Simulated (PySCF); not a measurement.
C3H9FSi2, SMILES F[C@]1([SiH3])C[C@H]1[SiH3]. Heavy atoms are numbered as in [F:1][C@:2]1([SiH3:3])[CH2:4][C@H:5]1[SiH3:6]. Hydrogens are named by the atom that carries them.

The structure is a stationary point at r2SCAN-D4/def2-SVP. The structure was generated by enumeration; whether it is a known compound was not checked.

Computed with PBE/def2-TZVP (PySCF).

Atomic charges (e), one atom of each kind:

```json
[
 {"atom": "F1", "meta-Löwdin": "-0.30", "Mulliken": "-0.19", "IAO": "-0.30", "Löwdin": "0.14"},
 {"atom": "C2", "meta-Löwdin": "0.08", "Mulliken": "0.19", "IAO": "0.04", "Löwdin": "-0.45"},
 {"atom": "Si3 (SiH3)", "meta-Löwdin": "0.42", "Mulliken": "0.09", "IAO": "0.55", "Löwdin": "0.29"},
 {"atom": "C4 (CH2)", "meta-Löwdin": "-0.24", "Mulliken": "-0.26", "IAO": "-0.30", "Löwdin": "-0.20"},
 {"atom": "C5 (CH)", "meta-Löwdin": "-0.35", "Mulliken": "-0.20", "IAO": "-0.43", "Löwdin": "-0.33"},
 {"atom": "Si6 (SiH3)", "meta-Löwdin": "0.43", "Mulliken": "0.11", "IAO": "0.56", "Löwdin": "0.26"},
 {"atom": "H on Si3", "meta-Löwdin": "-0.07", "Mulliken": "-0.02", "IAO": "-0.11", "Löwdin": "-0.02"},
 {"atom": "H on C4", "meta-Löwdin": "0.13", "Mulliken": "0.12", "IAO": "0.15", "Löwdin": "0.14"},
 {"atom": "H on C5", "meta-Löwdin": "0.14", "Mulliken": "0.12", "IAO": "0.17", "Löwdin": "0.16"},
 {"atom": "H on Si6", "meta-Löwdin": "-0.08", "Mulliken": "-0.02", "IAO": "-0.11", "Löwdin": "-0.03"}
]
```

Computed Mayer and Wiberg (Löwdin basis) orders of the bonds:
```csv
bond,Mayer,Wiberg
F1–C2,1.02,1.59
C2–Si3,0.99,1.08
C2–C4,0.93,1.23
C2–C5,0.91,1.18
C4–C5,0.98,1.23
C5–Si6,0.99,1.14
```
